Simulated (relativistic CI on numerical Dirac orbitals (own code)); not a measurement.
## Energy levels of Ts98+

Method of calculation: Dirac-Coulomb-Breit CI, orbitals from a KLI potential per configuration, QED by a radiative potential, unscaled Slater integrals (own radial code, finite nucleus).

CI space (outside the closed core [Ne]): 3s²3p⁶3d, 3s²3p⁵3d², 3s3p⁶3d², 3s²3p⁶4s, 3s²3p⁶4p, 3s²3p⁶4d, 3s²3p⁵3d4s, 3s²3p⁶4f, 3s²3p⁵3d4p, 3p⁶3d³, 3p⁵3d⁴, 3p⁵3d³4s. Double excitations out of closed p, d and f shells are left out; levels of such configurations are missing from the list, as are those of other unlisted configurations, and high levels can miss mixing partners. These lack a partner that the ground configuration has and come out too high: 3s²3p⁵3d4p.

The lowest level is 3s²3p⁶3d ²D3/2, with 100 % of that term; Hund's rules for 3s²3p⁶3d give ²D with J = 3/2, in agreement.

| No. | Configuration | Term | J | E (10³ cm⁻¹) | % | Landé g | Lifetime (s) |
| --- | --- | --- | --- | --- | --- | --- | --- |
| 1 | 3s²3p⁶3d | ²D | 3/2 | 0.0 | 100 | 0.762 |  |
| 2 | 3s²3p⁵3d² | ⁴D° | 3/2 | 3792.6 | 32 | 0.900 | 9.48e-11 |
| 3 | 3s²3p⁵3d² | ⁴D° | 1/2 | 3877.9 | 72 | 0.192 | 1.21e-11 |
| 4 | 3s²3p⁵3d² | ²G° | 7/2 | 3887.0 | 36 | 0.989 | 3.90e-02 |
| 5 | 3s²3p⁵3d² | ⁴F° | 5/2 | 3887.1 | 30 | 0.965 | 2.48e-11 |
| 6 | 3s²3p⁵3d² | ²P° | 3/2 | 4290.5 | 39 | 1.280 | 4.88e-11 |
| 7 | 3s²3p⁶3d | ²D | 5/2 | 5155.3 | 100 | 1.166 | 7.02e-10 |
| 8 | 3s²3p⁵3d² | ⁴D° | 5/2 | 8845.7 | 48 | 1.200 | 3.71e-10 |
| 9 | 3s²3p⁵3d² | ⁴G° | 9/2 | 8873.2 | 69 | 1.136 | 4.82e-10 |
| 10 | 3s²3p⁵3d² | ⁴F° | 7/2 | 8945.3 | 49 | 1.189 | 2.62e-11 |
| 11 | 3s²3p⁵3d² | ²H° | 11/2 | 9009.0 | 78 | 1.095 | 7.90e-07 |
| 12 | 3s²3p⁵3d² | ⁴D° | 3/2 | 9022.9 | 49 | 1.079 | 4.58e-12 |
| 13 | 3s²3p⁵3d² | ⁴P° | 5/2 | 9034.1 | 40 | 1.197 | 1.48e-11 |
| 14 | 3s²3p⁵3d² | ²G° | 7/2 | 9054.4 | 42 | 1.070 | 1.17e-10 |
| 15 | 3s²3p⁵3d² | ²S° | 1/2 | 9181.5 | 38 | 1.582 | 4.93e-11 |
| 16 | 3s²3p⁵3d² | ²G° | 7/2 | 9227.5 | 37 | 1.077 | 4.87e-11 |
| 17 | 3s²3p⁵3d² | ⁴D° | 5/2 | 9263.7 | 52 | 1.235 | 3.10e-11 |
| 18 | 3s²3p⁵3d² | ²G° | 9/2 | 9281.0 | 66 | 1.062 | 2.45e-08 |
| 19 | 3s²3p⁵3d² | ⁴S° | 3/2 | 9332.7 | 40 | 1.451 | 4.17e-11 |
| 20 | 3s²3p⁵3d² | ²D° | 3/2 | 9592.0 | 49 | 0.856 | 8.34e-14 |
| 21 | 3s²3p⁵3d² | ²F° | 5/2 | 9649.9 | 80 | 0.872 | 7.79e-14 |
| 22 | 3s²3p⁵3d² | ²P° | 1/2 | 9730.5 | 73 | 0.590 | 7.38e-14 |
| 23 | 3s²3p⁵3d² | ⁴G° | 11/2 | 14000.1 | 78 | 1.198 | 3.68e-10 |
| 24 | 3s²3p⁵3d² | ²D° | 5/2 | 14149.0 | 53 | 1.181 | 4.07e-11 |
| 25 | 3s²3p⁵3d² | ⁴F° | 9/2 | 14163.4 | 53 | 1.184 | 3.54e-10 |
| 26 | 3s²3p⁵3d² | ²F° | 7/2 | 14229.3 | 51 | 1.211 | 6.66e-13 |
| 27 | 3s²3p⁵3d² | ²P° | 1/2 | 14350.3 | 60 | 1.055 | 1.56e-10 |
| 28 | 3s²3p⁵3d² | ²F° | 7/2 | 14536.1 | 48 | 1.162 | 2.33e-13 |
| 29 | 3s²3p⁵3d² | ²P° | 3/2 | 14694.0 | 50 | 1.247 | 1.87e-12 |
| 30 | 3s²3p⁵3d² | ²D° | 5/2 | 14834.7 | 59 | 1.143 | 6.49e-14 |
| 31 | 3s²3p⁵3d² | ²P° | 3/2 | 14858.2 | 63 | 1.248 | 8.39e-14 |
| 32 | 3s²3p⁵3d² | ⁴G° | 5/2 | 34220.9 | 48 | 0.727 | 1.40e-14 |
| 33 | 3s²3p⁵3d² | ²P° | 1/2 | 34909.2 | 53 | 0.606 | 4.36e-15 |
| 34 | 3s²3p⁵3d² | ²D° | 3/2 | 34966.4 | 46 | 0.786 | 2.19e-15 |
| 35 | 3s3p⁶3d² | ⁴F | 3/2 | 37730.3 | 70 | 0.509 | 1.99e-15 |
| 36 | 3s3p⁶3d² | ²F | 5/2 | 37881.9 | 34 | 1.004 | 1.98e-15 |
| 37 | 3s3p⁶3d² | ⁴P | 1/2 | 38210.9 | 44 | 1.998 | 1.98e-15 |
| 38 | 3s²3p⁵3d² | ⁴G° | 7/2 | 39276.0 | 50 | 0.982 | 7.75e-13 |
| 39 | 3s²3p⁵3d² | ²D° | 5/2 | 39315.0 | 24 | 1.027 | 1.05e-13 |
| 40 | 3s²3p⁵3d² | ⁴D° | 3/2 | 39408.2 | 41 | 1.120 | 2.46e-13 |
| 41 | 3s²3p⁵3d² | ²H° | 9/2 | 39461.7 | 57 | 0.974 | 1.99e-12 |
| 42 | 3s²3p⁵3d² | ⁴P° | 1/2 | 39464.8 | 49 | 1.752 | 1.98e-12 |
| 43 | 3s²3p⁵3d² | ²D° | 5/2 | 39919.6 | 31 | 1.113 | 3.41e-15 |
| 44 | 3s²3p⁵3d² | ²F° | 7/2 | 39979.7 | 52 | 1.068 | 3.53e-15 |
| 45 | 3s²3p⁵3d² | ²P° | 3/2 | 40079.8 | 37 | 1.301 | 3.32e-15 |
| 46 | 3s3p⁶3d² | ⁴F | 7/2 | 42828.3 | 83 | 1.170 | 1.99e-15 |
| 47 | 3s3p⁶3d² | ⁴F | 5/2 | 42875.9 | 57 | 1.150 | 2.00e-15 |
| 48 | 3s3p⁶3d² | ⁴P | 3/2 | 42987.1 | 83 | 1.509 | 2.00e-15 |
| 49 | 3s3p⁶3d² | ²G | 9/2 | 43054.6 | 77 | 1.124 | 1.98e-15 |
| 50 | 3s3p⁶3d² | ²F | 5/2 | 43133.9 | 56 | 1.067 | 1.98e-15 |
| 51 | 3s3p⁶3d² | ²G | 7/2 | 43202.6 | 74 | 0.921 | 2.00e-15 |
| 52 | 3s3p⁶3d² | ²P | 3/2 | 43266.3 | 55 | 1.087 | 1.99e-15 |
| 53 | 3s3p⁶3d² | ²P | 1/2 | 43356.7 | 68 | 1.290 | 1.99e-15 |
| 54 | 3s²3p⁵3d² | ⁴D° | 7/2 | 44477.5 | 42 | 1.222 | 1.64e-12 |
| 55 | 3s²3p⁵3d² | ²G° | 9/2 | 44575.8 | 41 | 1.100 | 1.96e-12 |
| 56 | 3s²3p⁵3d² | ²P° | 3/2 | 44651.2 | 30 | 1.283 | 1.92e-12 |
| 57 | 3s²3p⁵3d² | ²F° | 5/2 | 44706.3 | 39 | 1.056 | 1.93e-12 |
| 58 | 3s²3p⁵3d² | ²P° | 1/2 | 45045.2 | 71 | 0.607 | 1.14e-12 |
| 59 | 3s²3p⁶4s | ²S | 1/2 | 45059.1 | 100 | 1.972 | 8.22e-13 |
| 60 | 3s²3p⁶4p | ²P° | 1/2 | 46434.0 | 100 | 0.636 | 4.72e-15 |
| 61 | 3s3p⁶3d² | ⁴F | 9/2 | 47976.2 | 77 | 1.246 | 1.99e-15 |
| 62 | 3s3p⁶3d² | ²D | 5/2 | 48202.3 | 49 | 1.315 | 1.99e-15 |
| 63 | 3s3p⁶3d² | ²F | 7/2 | 48321.4 | 63 | 1.076 | 2.00e-15 |
| 64 | 3s3p⁶3d² | ²D | 3/2 | 48399.9 | 46 | 1.029 | 2.00e-15 |
| 65 | 3s3p⁶3d² | ²S | 1/2 | 48643.8 | 62 | 1.910 | 1.99e-15 |
| 66 | 3s²3p⁵3d4s | ⁴P° | 1/2 | 48646.4 | 79 | 2.207 | 1.25e-14 |
| 67 | 3s²3p⁵3d4s | ⁴P° | 3/2 | 48817.1 | 49 | 1.390 | 5.07e-14 |
| 68 | 3s²3p⁵3d4s | ²F° | 7/2 | 48817.6 | 52 | 1.165 | 1.01e-12 |
| 69 | 3s²3p⁵3d4s | ²F° | 5/2 | 48848.9 | 39 | 1.000 | 6.02e-15 |
| 70 | 3s²3p⁵3d4s | ²P° | 1/2 | 48860.1 | 56 | 0.523 | 3.34e-15 |

Energies count from the lowest computed level; ° marks odd parity; lifetimes are radiative, by E1, M1, E2, M2, E3 decay to levels of this space only.

The mean weight of the leading LS term, summed over parents, in these 70 levels is 56 %, and that of the leading jj configuration (from the same eigenvectors) 100 %, so jj coupling describes them better and the LS labels are nominal.

At this charge energies of transitions that change n are usually good to better than 1 %, and those within a shell (Δn = 0) to a few per cent.

LS names give the leading component of a level, which can be under half, so a name can repeat, a term be missing and a line seem to break the LS rules.

Time and hardware: the run behind this needed 0.51 s of wall time on one thread of Arm Neoverse V2. The host was shared, so the time is rough.
